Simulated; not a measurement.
Correlation energies from several functionals, in hartree. Species: Cs4+ [Kr] 4d10 5s2 5p3; Ca+ [Ar] 4s1; Ra+ [Rn] 7s1. All-electron calculation, non-relativistic Kohn-Sham, exchange-only LDA, spin-polarised, spherical densities, point nucleus. Program: a radial shooting solver on a logarithmic mesh with Libxc functionals. Every spin shell is full or empty, so the densities are truly spherical. Functionals are evaluated on that one density, not self-consistently.

| functional | Cs4+ | Ca+ | Ra+ |
|---|---|---|---|
| PW92 | -5.0559 | -1.5345 | -9.1453 |
| PZ | -5.0528 | -1.5316 | -9.1561 |
| Wigner | -2.6845 | -0.95763 | -4.6783 |
| Chachiyo | -4.9913 | -1.5082 | -9.0489 |
| PBE | -2.8067 | -0.74748 | -5.4019 |
| PBEsol | -3.1765 | -0.86949 | -6.0424 |
| LYP | -2.6440 | -0.80383 | -4.7314 |
| P86 | -3.1868 | -0.85434 | -6.0752 |
| PW91 | -3.0403 | -0.81975 | -5.7939 |
| OP (B88) | -2.5660 | -0.77375 | -4.6414 |
| SCAN | -2.8064 | -0.74271 | -5.4391 |
| r2SCAN | -2.8242 | -0.75001 | -5.4596 |
| B95 | -3.4694 | -0.88540 | -6.7343 |

Run times: 3 timed runs behind this took 0.12 to 0.28 s of wall time each, on one thread (processor not recorded).
